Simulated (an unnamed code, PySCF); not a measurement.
Process, species as SMILES: [F][In]([F])[F] -> [F][In]([F])[F] as triplet, charge 0 (to the triplet)

Wanted: adiabatic triplet-singlet gap, E(triplet) - E(singlet) (0 K, with zero-point energies), in eV. Terms: STO-3G and 3-21G all-electron and non-relativistic; no spin-orbit coupling; def2 sets with scalar-relativistic core potentials past Kr; UHF or UKS for open shells; no dispersion term unless named. First-principles rows: single points at B3LYP-D3(BJ) geometries (unnamed code), with unscaled harmonic terms from B3LYP/6-31G* (LANL2DZ past Ar) (unnamed code) at its own minima. Levels can end on unlike triplets.

| species | coefficient | E at HF/3-21G (unnamed code), Eh | E at M06-2X/def2-TZVPD (PySCF), Eh | zero-point energy, kcal/mol |
|---|---|---|---|---|
| [F][In]([F])[F] | -1 | -6011.89131 | -489.71175 | 3.41 |
| [F][In]([F])[F] as triplet, charge 0 | +1 | -6011.77238 | -489.56677 | 2.84 |

 1 Eh = 27.2114 eV and 1 eV = 23.0605 kcal/mol.

Question: Compute it at each level from the table.

Answer: 
- HF/3-21G: the sum of coefficient times E is 0.11893 Eh, or 3.236 eV; the thermal terms add -0.025. Result: 3.21 eV.
- M06-2X/def2-TZVPD: the sum of coefficient times E is 0.14498 Eh, or 3.945 eV; the thermal terms add -0.025. Result: 3.92 eV.
